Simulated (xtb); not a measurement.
xtb input (GFN2-xTB):

```bash
xtb mol.xyz --gfn 2 --sp --chrg 1 --uhf 1
```
mol.xyz:
```
4

Al    -0.01661298    -0.05401207    -0.05441973
H      0.61015758     0.25512337     1.46491578
H     -0.05068770     1.56382298     0.36775930
H     -0.34350110    -1.11678946    -1.12521856
```

Output:

```
-----------------------------------------------------------
     |                   =====================                   |
     |                           x T B                           |
     |                   =====================                   |
     |                         S. Grimme                         |
     |          Mulliken Center for Theoretical Chemistry        |
     |                    University of Bonn                     |
      -----------------------------------------------------------

   xtb is free software: you can redistribute it and/or modify it under
   the terms of the GNU Lesser General Public License as published by
   the Free Software Foundation, either version 3 of the License, or
   (at your option) any later version.

   xtb is distributed in the hope that it will be useful,
   but WITHOUT ANY WARRANTY; without even the implied warranty of
   MERCHANTABILITY or FITNESS FOR A PARTICULAR PURPOSE.  See the
   GNU Lesser General Public License for more details.

   Cite this work as:
   * C. Bannwarth, E. Caldeweyher, S. Ehlert, A. Hansen, P. Pracht,
     J. Seibert, S. Spicher, S. Grimme, WIREs Comput. Mol. Sci., 2020, 11,
     e01493. DOI: 10.1002/wcms.1493

   for GFN2-xTB:
   * C. Bannwarth, S. Ehlert and S. Grimme., J. Chem. Theory Comput., 2019,
     15, 1652-1671. DOI: 10.1021/acs.jctc.8b01176
   for GFN1-xTB:
   * S. Grimme, C. Bannwarth, P. Shushkov, J. Chem. Theory Comput., 2017,
     13, 1989-2009. DOI: 10.1021/acs.jctc.7b00118
   for GFN0-xTB:
   * P. Pracht, E. Caldeweyher, S. Ehlert, S. Grimme, ChemRxiv, 2019, preprint.
     DOI: 10.26434/chemrxiv.8326202.v1
   for GFN-FF:
   * S. Spicher and S. Grimme, Angew. Chem. Int. Ed., 2020, 59, 15665-15673.
     DOI: 10.1002/anie.202004239

   for ALPB and GBSA implicit solvation:
   * S. Ehlert, M. Stahn, S. Spicher, S. Grimme, J. Chem. Theory Comput.,
     2021, 17, 4250-4261. DOI: 10.1021/acs.jctc.1c00471

   for ddCOSMO and CPCM-X implicit solvation:
   * M. Stahn, S. Ehlert, S. Grimme, J. Phys. Chem. A,
     2023, XX, XXXX-XXXX. DOI: 10.1021/acs.jpca.3c04382

   for DFT-D4:
   * E. Caldeweyher, C. Bannwarth and S. Grimme, J. Chem. Phys., 2017,
     147, 034112. DOI: 10.1063/1.4993215
   * E. Caldeweyher, S. Ehlert, A. Hansen, H. Neugebauer, S. Spicher,
     C. Bannwarth and S. Grimme, J. Chem. Phys., 2019, 150, 154122.
     DOI: 10.1063/1.5090222
   * E. Caldeweyher, J.-M. Mewes, S. Ehlert and S. Grimme, Phys. Chem. Chem. Phys.
     2020, 22, 8499-8512. DOI: 10.1039/D0CP00502A

   for sTDA-xTB:
   * S. Grimme and C. Bannwarth, J. Chem. Phys., 2016, 145, 054103.
     DOI: 10.1063/1.4959605

   in the mass-spec context:
   * V. Asgeirsson, C. Bauer and S. Grimme, Chem. Sci., 2017, 8, 4879.
     DOI: 10.1039/c7sc00601b
   * J. Koopman and S. Grimme, ACS Omega 2019, 4, 12, 15120-15133.
     DOI: 10.1021/acsomega.9b02011

   for metadynamics refer to:
   * S. Grimme, J. Chem. Theory Comput., 2019, 155, 2847-2862
     DOI: 10.1021/acs.jctc.9b00143

   for SPH calculations refer to:
   * S. Spicher and S. Grimme, J. Chem. Theory Comput., 2021, 17, 1701-1714
     DOI: 10.1021/acs.jctc.0c01306

   for ONIOM refer to:
   * C. Plett, A. Katbashev, S. Ehlert, S. Grimme, M. Bursch,
     Phys. Chem. Chem. Phys., 2023, 25, 17860-17868. DOI: 10.1039/D3CP02178E

   for DIPRO refer to:
   * J. Kohn, N. Gildemeister, S. Grimme, D. Fazzi, A. Hansen,
     J. Chem. Phys., 2023, just accepted.

   for PTB refer to:
   * S. Grimme, M. Mueller, A. Hansen, J. Chem. Phys., 2023, 158, 124111.
     DOI: 10.1063/5.0137838

   with help from (in alphabetical order)
   P. Atkinson, C. Bannwarth, F. Bohle, G. Brandenburg, E. Caldeweyher
   M. Checinski, S. Dohm, S. Ehlert, S. Ehrlich, I. Gerasimov, C. Hölzer
   A. Katbashev, J. Kohn, J. Koopman, C. Lavigne, S. Lehtola, F. März, M. Müller,
   F. Musil, H. Neugebauer, J. Pisarek, C. Plett, P. Pracht, F. Pultar,
   J. Seibert, P. Shushkov, S. Spicher, M. Stahn, M. Steiner, T. Strunk,
   J. Stückrath, T. Rose, and J. Unsleber

   ID    Z sym.   atoms
    1   13 Al     1
    2    1 H      2-4

           -------------------------------------------------
          |                Calculation Setup                |
           -------------------------------------------------

           -------------------------------------------------
          |                 G F N 2 - x T B                 |
           -------------------------------------------------

        Reference                      10.1021/acs.jctc.8b01176
      * Hamiltonian:
        H0-scaling (s, p, d)           1.850000    2.230000    2.230000
        zeta-weighting                 0.500000
      * Dispersion:
        s8                             2.700000
        a1                             0.520000
        a2                             5.000000
        s9                             5.000000
      * Repulsion:
        kExp                           1.500000    1.000000
        rExp                           1.000000
      * Coulomb:
        alpha                          2.000000
        third order                    shell-resolved
        anisotropic                    true
        a3                             3.000000
        a5                             4.000000
        cn-shift                       1.200000
        cn-exp                         4.000000
        max-rad                        5.000000

          ...................................................
          :                      SETUP                      :
          :.................................................:
          :  # basis functions                  13          :
          :  # atomic orbitals                  12          :
          :  # shells                            6          :
          :  # electrons                         5          :
          :  max. iterations                   250          :
          :  Hamiltonian                  GFN2-xTB          :
          :  restarted?                      false          :
          :  GBSA solvation                  false          :
          :  PC potential                    false          :
          :  electronic temp.          300.0000000     K    :
          :  accuracy                    1.0000000          :
          :  -> integral cutoff          0.2500000E+02      :
          :  -> integral neglect         0.1000000E-07      :
          :  -> SCF convergence          0.1000000E-05 Eh   :
          :  -> wf. convergence          0.1000000E-03 e    :
          :  Broyden damping             0.4000000          :
          :  net charge                          1          :
          :  unpaired electrons                  1          :
          ...................................................

 iter      E             dE          RMSdq      gap      omega  full diag
   1     -1.9715983 -0.197160E+01  0.346E+01    3.34       0.0  T
   2     -2.0308014 -0.592031E-01  0.213E+01    2.49       1.0  T
   3     -2.0299800  0.821423E-03  0.131E+00    2.30       1.0  T
   4     -2.0328842 -0.290420E-02  0.111E+00    2.56       1.0  T
   5     -2.0329757 -0.914832E-04  0.559E-01    2.54       1.0  T
   6     -2.0329838 -0.807610E-05  0.236E-01    2.52       1.0  T
   7     -2.0329892 -0.547474E-05  0.459E-02    2.53       1.1  T
   8     -2.0329895 -0.289766E-06  0.123E-02    2.53       4.1  T
   9     -2.0329895 -0.222938E-07  0.167E-03    2.53      30.0  T
  10     -2.0329895 -0.378796E-09  0.300E-04    2.53     166.8  T
  11     -2.0329895 -0.818501E-11  0.738E-06    2.53    6778.5  T

   *** convergence criteria satisfied after 11 iterations ***

         #    Occupation            Energy/Eh            Energy/eV
      -------------------------------------------------------------
         1        2.0000           -0.7917874             -21.5456
         2        2.0000           -0.6809638             -18.5300
         3        1.0000           -0.6546736             -17.8146 (HOMO)
         4                         -0.5616509             -15.2833 (LUMO)
         5                         -0.4950190             -13.4702
         6                         -0.4936926             -13.4341
         7                         -0.4474781             -12.1765
         8                         -0.4264796             -11.6051
       ...                                ...                  ...
        12                          0.8562710              23.3003
      -------------------------------------------------------------
                  HL-Gap            0.0930227 Eh            2.5313 eV
             Fermi-level           -0.6379905 Eh          -17.3606 eV

 SCC (total)                   0 d,  0 h,  0 min,  0.001 sec
 SCC setup                      ...        0 min,  0.000 sec (  4.634%)
 Dispersion                     ...        0 min,  0.000 sec (  1.635%)
 classical contributions        ...        0 min,  0.000 sec (  0.763%)
 integral evaluation            ...        0 min,  0.000 sec ( 15.862%)
 iterations                     ...        0 min,  0.001 sec ( 57.026%)
 molecular gradient             ...        0 min,  0.000 sec ( 12.524%)
 printout                       ...        0 min,  0.000 sec (  6.979%)

         :::::::::::::::::::::::::::::::::::::::::::::::::::::
         ::                     SUMMARY                     ::
         :::::::::::::::::::::::::::::::::::::::::::::::::::::
         :: total energy              -2.021283103805 Eh    ::
         :: gradient norm              0.017436792771 Eh/a0 ::
         :: HOMO-LUMO gap              2.531275750766 eV    ::
         ::.................................................::
         :: SCC energy                -2.032989524579 Eh    ::
         :: -> isotropic ES            0.158384679776 Eh    ::
         :: -> anisotropic ES         -0.014667561216 Eh    ::
         :: -> anisotropic XC         -0.014058830779 Eh    ::
         :: -> dispersion             -0.000368980095 Eh    ::
         :: repulsion energy           0.011706420775 Eh    ::
         :: add. restraining           0.000000000000 Eh    ::
         :: total charge               1.000000000000 e     ::
         :::::::::::::::::::::::::::::::::::::::::::::::::::::

           -------------------------------------------------
          |                Property Printout                |
           -------------------------------------------------

    * Orbital Energies and Occupations

         #    Occupation            Energy/Eh            Energy/eV
      -------------------------------------------------------------
         1        2.0000           -0.7917874             -21.5456
         2        2.0000           -0.6809638             -18.5300
         3        1.0000           -0.6546736             -17.8146 (HOMO)
         4                         -0.5616509             -15.2833 (LUMO)
         5                         -0.4950190             -13.4702
         6                         -0.4936926             -13.4341
         7                         -0.4474781             -12.1765
         8                         -0.4264796             -11.6051
         9                         -0.4190488             -11.4029
        10                          0.1565035               4.2587
        11                          0.2210366               6.0147
        12                          0.8562710              23.3003
      -------------------------------------------------------------
                  HL-Gap            0.0930227 Eh            2.5313 eV
             Fermi-level           -0.6379905 Eh          -17.3606 eV

     #   Z          covCN         q      C6AA      α(0)
     1  13 Al       2.539     0.601    89.890    19.436
     2   1 H        0.828     0.153     1.391     1.850
     3   1 H        0.828     0.153     1.391     1.850
     4   1 H        0.882     0.094     1.851     2.130
Note: The following floating-point exceptions are signalling: IEEE_DENORMAL
normal termination of xtb

 Mol. C6AA /au·bohr⁶  :        171.418697
 Mol. C8AA /au·bohr⁸  :      11086.578646
 Mol. α(0) /au        :         25.265518

Wiberg/Mayer (AO) data.
largest (>0.10) Wiberg bond orders for each atom

 ---------------------------------------------------------------------------
     #   Z sym  total        # sym  WBO       # sym  WBO       # sym  WBO
 ---------------------------------------------------------------------------
     1  13 Al   2.298 --     4 H    0.909     2 H    0.695     3 H    0.695
     2   1 H    0.887 --     1 Al   0.695     3 H    0.151
     3   1 H    0.887 --     1 Al   0.695     2 H    0.151
     4   1 H    0.991 --     1 Al   0.909
 ---------------------------------------------------------------------------

Topologies differ in total number of bonds
Writing topology from bond orders to xtbtopo.mol

molecular dipole:
                 x           y           z       tot (Debye)
 q only:        0.082       0.266       0.268
   full:        0.073       0.237       0.239       0.875
molecular quadrupole (traceless):
                xx          xy          yy          xz          yz          zz
 q only:       -1.488       0.258       0.833       0.912       1.416       0.655
  q+dip:       -2.558       0.554       1.408       1.534       2.668       1.150
   full:        1.674      -0.336      -0.927      -1.012      -1.689      -0.747

           -------------------------------------------------
          | TOTAL ENERGY               -2.021283103805 Eh   |
          | GRADIENT NORM               0.017436792771 Eh/α |
          | HOMO-LUMO GAP               2.531275750766 eV   |
           -------------------------------------------------

------------------------------------------------------------------------
------------------------------------------------------------------------
 total:
 SCF:
```
